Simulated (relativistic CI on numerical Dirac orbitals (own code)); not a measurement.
**Sensitivity of the levels of Mc77+ to α and to the nuclear radius**

These numbers are calculated, not measured: Dirac-Coulomb-Breit CI, separate exchange-only KLI orbitals for each configuration, derivatives by finite differences, unscaled Slater integrals, QED left out (own radial code, finite nucleus).

Configurations in the expansion (outside the closed core [Ar] 3d10): 4s2 4p6 4d2, 4s2 4p6 4d 4f, 4s2 4p6 4f2, 4s2 4p5 4d3, 4s2 4p4 4d4, 4s 4p6 4d2 4f, 4s2 4p6 4f 5s, 4s2 4p6 4d 5s. Levels of other configurations are missing.

With x = (α/α₀)² − 1 an excitation energy changes as ω = ω₀ + qx; K = 2q/ω₀ is the relative enhancement. Terms are leading LS components, so labels can repeat. The field-shift factor is F = δν/δ⟨r²⟩ for the transition from the lowest level.

Lowest level 4s2 4p6 4d2 3F_2.

| Level | ω₀ (cm⁻¹) | q (cm⁻¹) | K | F (GHz/fm²) |
| --- | --- | --- | --- | --- |
| 4s2 4p6 4d2 3P_0 | 135362 | 15180 | 0.224 | 6.34 |
| 4s2 4p6 4d2 3F_3 | 1468463 | 1.57e+06 | 2.14 | 553 |
| 4s2 4p6 4d2 3P_2 | 1526601 | 1.573e+06 | 2.06 | 555 |
| 4s2 4p6 4d2 3P_1 | 1552470 | 1.578e+06 | 2.03 | 557 |
| 4s2 4p6 4d2 1G_4 | 1555430 | 1.569e+06 | 2.02 | 561 |
| 4s2 4p5 4d3 3D°_2 | 2642090 | 270800 | 0.205 | 649 |
| 4s2 4p5 4d3 3P°_1 | 2693412 | 285900 | 0.212 | 666 |
| 4s2 4p5 4d3 3P°_0 | 2696095 | 271100 | 0.201 | 668 |
| 4s2 4p5 4d3 3F°_3 | 2713039 | 268400 | 0.198 | 646 |
| 4s2 4p6 4d2 3F_4 | 2984151 | 3.142e+06 | 2.11 | 1110 |
| 4s2 4p6 4d2 1D_2 | 3031121 | 3.148e+06 | 2.08 | 1110 |
| 4s2 4p6 4d2 1S_0 | 3155430 | 3.152e+06 | 2 | 1130 |
| 4s2 4p5 4d3 5F°_3 | 4035054 | 1.831e+06 | 0.907 | 1200 |

At this charge energies of transitions that change n are usually good to better than 1 %, and those within a shell (Δn = 0) to a few per cent.
